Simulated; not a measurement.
Neutral rhenium, configuration [Xe] 4f14 5d5 6s2. Calculated with a radial shooting solver on a logarithmic mesh with Libxc functionals: Dirac Kohn-Sham, PBEsol, spin-unpolarised, spherical densities, point nucleus; open shells are shared between the two j in proportion to 2j + 1.

X-ray form factor f0, the Fourier transform of the density (f0(0) = 75):

sin(theta)/lambda (1/angstrom),f0 (electrons)
0.05,73.808
0.1,70.815
0.15,67.085
0.2,63.289
0.25,59.648
0.3,56.197
0.4,49.874
0.5,44.359
0.6,39.615
0.8,31.962
1,26.161
1.25,21.040
1.5,17.772
2,14.053

The calculation behind this took 0.26 s of wall time on one thread (processor not recorded).
